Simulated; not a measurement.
Values are calculated unless marked as measured or tabulated.
Isoelectronic series with 18 electrons, each ion in its NIST ground configuration. Code: a radial shooting solver on a logarithmic mesh with Libxc functionals. Model: scalar-relativistic Kohn-Sham, PBE, spin-unpolarised, spherical densities, finite nucleus; Fermi nuclear charge, rms radius of each element as measured or else 0.836 A^(1/3) + 0.57 fm. Total energies (hartree) and orbital eigenvalues (hartree):

| ion | configuration | E (hartree) | 3p | 3s |
|---|---|---|---|---|
| Ra70+ | [Ar] | -19187.6288 | -326.8153 | -358.4322 |
| Ac71+ | [Ar] | -19696.8790 | -336.0463 | -369.2224 |
| Th72+ | [Ar] | -20214.6271 | -345.4228 | -380.2243 |
| Pa73+ | [Ar] | -20742.3208 | -354.9451 | -391.4656 |
| U74+ | [Ar] | -21278.4244 | -364.6151 | -402.9203 |
| Np75+ | [Ar] | -21825.2777 | -374.4325 | -414.6333 |
| Pu76+ | [Ar] | -22380.6123 | -384.3999 | -426.5646 |
| Am77+ | [Ar] | -22946.5774 | -394.5171 | -438.7562 |
| Cm78+ | [Ar] | -23523.3330 | -404.7853 | -451.2136 |
| Bk79+ | [Ar] | -24109.9585 | -415.2061 | -463.9216 |
| Cf80+ | [Ar] | -24706.9825 | -425.7806 | -476.8925 |
| Es81+ | [Ar] | -25314.9930 | -436.5096 | -490.1400 |
| Fm82+ | [Ar] | -25933.8322 | -447.3945 | -503.6634 |

Time and hardware: 13 timed runs behind this needed 0.04 to 0.05 s of wall time each (median 0.04 s), on one thread (processor not recorded).
